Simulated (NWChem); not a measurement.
C2H3NO2Si; SMILES O=C[Si@H]1N=CO1

```xyz
9

O      0.1021     2.6644     0.0319
C     -0.1696     1.5719     0.4948
Si     0.0315    -0.0384    -0.5560
N      1.1502    -1.2360     0.1738
C      0.0481    -1.8808     0.4193
O     -1.1162    -1.2955    -0.0408
H     -0.5067     1.4524     1.5737
H      0.0491     0.2421    -2.0247
H     -0.0675    -2.8427     0.9629
```
Atoms are numbered in this order, from 1.

All runs: NWChem. Coordinates come from a PBE-D3(BJ)/def2-SVP optimisation. Vzz is the largest principal value of the second derivative of the potential at the nucleus (NWChem prints the opposite sign); η is the asymmetry. Non-relativistic.

**Question.** What does the run give for CAM-B3LYP/def2-SVP? Quantities: Vzz O1 (a.u.); η O1; Vzz N4 (a.u.); η N4; Vzz O6 (a.u.); η O6.

**Answer.** 
```json
{
  "Vzz O1 (a.u.)": "-2.168",
  "η O1": "0.63",
  "Vzz N4 (a.u.)": "-0.603",
  "η N4": "0.42",
  "Vzz O6 (a.u.)": "1.152",
  "η O6": "0.55"
}
```
